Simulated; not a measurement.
Values are calculated unless marked as measured or tabulated.
All-electron atom: Lr II in [Rn] 5f14 7s2. Level of theory: scalar-relativistic Kohn-Sham, PBEsol, spin-polarised, spherical densities, point nucleus (a radial shooting solver on a logarithmic mesh with Libxc functionals).

X-ray form factor f0, the Fourier transform of the density (f0(0) = 102):

| sin(theta)/lambda (1/angstrom) | f0 (electrons) |
|---|---|
| 0.05 | 100.763 |
| 0.1 | 97.526 |
| 0.15 | 93.204 |
| 0.2 | 88.460 |
| 0.25 | 83.618 |
| 0.3 | 78.853 |
| 0.4 | 70.040 |
| 0.5 | 62.581 |
| 0.6 | 56.455 |
| 0.8 | 47.168 |
| 1 | 40.461 |
| 1.25 | 34.186 |
| 1.5 | 29.180 |
| 2 | 21.378 |

Cost: the calculation behind this took 0.55 s of wall time on one thread (processor not recorded).
